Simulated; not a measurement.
Reaction (hydrogenolysis of a B–Si bond): `CN(C)B[SiH3]` + H₂ → `BN(C)C` + SiH₄

Computed with an electronic-structure code on PBE0-D4/def2-TZVP structures; ΔE is electronic, products minus reactants. CCSD(T)/CBS is the MP2 limit (def2-TZVPP, def2-QZVPP) plus CCSD(T) − MP2 in def2-TZVPP, frozen cores. This one scheme is used for every species. DFT in def2-TZVPP. B3LYP here is the variant with VWN-RPA as its local correlation; programs differ in this. One conformer a species, not always the lowest.

Problem. Is it downhill or uphill in electronic energy at CCSD(T)/CBS, and by how much? (Best estimate.)

Solution. The program gave: Downhill: ΔE = -37.1 kJ/mol.

Problem. What do these levels give: r2SCAN-D4, PBE0-D4, B3LYP-D4, ωB97X-V, ωB97M-V, PBE, PBE0, MP2/def2-TZVPP, HF/def2-QZVPP, SCS-MP2/def2-QZVPP, HF/CBS(def2), CCSD/CBS(def2)? (Estimate.)

Solution. The calculation gave: r2SCAN-D4 -32.8, PBE0-D4 -31.7, B3LYP-D4 -39.2, ωB97X-V -40.5, ωB97M-V -41.9, PBE -31.7, PBE0 -37.9, MP2/def2-TZVPP -39.3, HF/def2-QZVPP -74.1, SCS-MP2/def2-QZVPP -45.1, HF/CBS(def2) -74.2, CCSD/CBS(def2) -43.2 kJ/mol.

Largest T1 diagnostic among the species: 0.013.

In def2-TZVPP, CCSD(T) changes the Hartree–Fock value by +34.3 kJ/mol (the triples alone add +6.1 kJ/mol) and MP2 changes it by +34.4 kJ/mol. The D4 term adds +10.9 kJ/mol with B3LYP and +6.2 kJ/mol with PBE0; it sums over pairs of atoms, weighted by their polarisabilities, and B3LYP, whose exchange is more repulsive, gets the larger term. From PBE to PBE0 (25 % exact exchange), in def2-TZVPP and without D4, ΔE moves by −6.2 kJ/mol.

Wall-clock times of runs on species here (2 to 15 atoms): PBE0-D4/def2-TZVPP single point (4 runs), 0.05 to 6 s each on 2 to 4 threads; B3LYP-D4/def2-TZVPP single point (4 runs), 0.1 to 9.5 s each on 2 to 4 threads; PBE0-D4/def2-TZVP vibrational analysis (3 runs), 0.15 s to 5 min each on 2 threads; CCSD(T)/def2-TZVPP single point (4 runs), 0.1 s to 5.9 min each on 2 to 4 threads. The processor was Intel Xeon Platinum 8581C (where recorded). Some hosts were shared with other jobs. The program was a development build.
